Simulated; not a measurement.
Results of a calculation; reference values are marked as such.
The radon ion Rn+, 85 electrons, occupied as [Hg] 6p5.

Code: a radial shooting solver on a logarithmic mesh with Libxc functionals. Model: scalar-relativistic Kohn-Sham, PBE, spin-polarised, spherical densities, finite nucleus; open shells are filled with parallel spins first (spin-orbit coupling, left out, can overturn this in heavy ions); Fermi nuclear charge, rms radius 5.6915 fm.

Energy parts (Ry):
part                        energy
total                  -47093.9165
kinetic                 53962.6489
electron-nucleus      -118062.4787
Hartree                 17844.2071
exchange-correlation     -838.2938

Orbitals (lengths in bohr, moments of r in powers of bohr; r(90%) holds 90 % of the orbital's charge):
| orbital | occ. | eigenvalue (Ry) | <r^2> | r(90%) |
|---|---|---|---|---|
| 1s up | 1 | -7244.127 | 0.0003153 | 0.0277 |
| 1s down | 1 | -7244.125 | 0.0003153 | 0.0277 |
| 2s up | 1 | -1319.845 | 0.004753 | 0.0985 |
| 2s down | 1 | -1319.844 | 0.004753 | 0.0985 |
| 2p up | 3 | -1119.779 | 0.004119 | 0.0947 |
| 2p down | 3 | -1119.778 | 0.004119 | 0.0947 |
| 3s up | 1 | -324.2314 | 0.03048 | 0.239 |
| 3s down | 1 | -324.2304 | 0.03048 | 0.239 |
| 3p up | 3 | -267.6275 | 0.03196 | 0.248 |
| 3p down | 3 | -267.6264 | 0.03196 | 0.248 |
| 3d up | 5 | -213.2627 | 0.02651 | 0.233 |
| 3d down | 5 | -213.2617 | 0.02651 | 0.233 |
| 4s up | 1 | -77.82092 | 0.1435 | 0.510 |
| 4s down | 1 | -77.81925 | 0.1435 | 0.510 |
| 4p up | 3 | -59.27872 | 0.1654 | 0.552 |
| 4p down | 3 | -59.27695 | 0.1654 | 0.552 |
| 4d up | 5 | -38.86718 | 0.1832 | 0.592 |
| 4d down | 5 | -38.86520 | 0.1832 | 0.592 |
| 4f up | 7 | -16.62118 | 0.1963 | 0.639 |
| 4f down | 7 | -16.61899 | 0.1962 | 0.639 |
| 5s up | 1 | -15.49795 | 0.6614 | 1.09 |
| 5s down | 1 | -15.49324 | 0.6614 | 1.09 |
| 5p up | 3 | -10.08551 | 0.8520 | 1.25 |
| 5p down | 3 | -10.08102 | 0.8516 | 1.25 |
| 5d up | 5 | -4.09333 | 1.325 | 1.59 |
| 5d down | 5 | -4.08430 | 1.319 | 1.59 |
| 6s up | 1 | -2.28001 | 3.794 | 2.64 |
| 6s down | 1 | -2.23687 | 3.778 | 2.64 |
| 6p up | 3 | -1.19486 | 6.210 | 3.43 |
| 6p down | 2 | -1.14627 | 6.278 | 3.45 |

The highest occupied level is 6p down at -15.596 eV. The electron density at the nucleus is 4.094e+06 e/bohr^3 (large components only). The spin density at the nucleus is -6.927 e/bohr^3 (1s -0.576, 2s 0.189, 3s 0.204, 4s 0.110, 5s 0.533, 6s -7.387). The density falls to 0.001 e/bohr^3 at r = 4.27 bohr. Summed over all electrons, <r^2> = 64.83 bohr^2, which gives a Langevin (diamagnetic) susceptibility term of -51.3 x 10^-6 cm^3/mol. Spin moment in Bohr magnetons: 1.

The run behind this took 0.22 s (wall time) on one thread (processor not recorded).
